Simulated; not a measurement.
Spin polarisation of the 6d9 shell in Ds. Start: [Rn] 5f14 6d(up 4.5, down 4.5) 7s(up 0.5, down 0.5); electrons of 6d are moved from spin down to spin up, other shells keep equal spins. All-electron calculation, scalar-relativistic Kohn-Sham, PBEsol, spin-polarised, spherical densities, finite nucleus; Fermi nuclear charge, rms radius of each element as measured or else 0.836 A^(1/3) + 0.57 fm. Program: a radial shooting solver on a logarithmic mesh with Libxc functionals.

moment (Bohr magnetons)  E - E(0) (eV)  e(6d up) (eV)  e(6d down) (eV)  7s down minus up (eV)  6p down minus up (eV)
0                                0.000         -5.741           -5.741                 0.000                 0.000
0.25                            -0.008         -5.803           -5.678                  0.097                  0.103
0.5                             -0.031         -5.864           -5.613                  0.195                  0.205
0.75                            -0.071         -5.923           -5.546                  0.292                  0.308
1                               -0.126         -5.981           -5.478                  0.390                  0.411

At moment 1 the spin-polarisation energy is -0.126 eV and the 6d exchange splitting 0.503 eV, that is 0.503 eV per Bohr magneton; E = -I m^2/4 would give I = 0.502 eV.

Timing: 5 timed runs behind this took 0.36 s of wall time each, on one thread (processor not recorded).
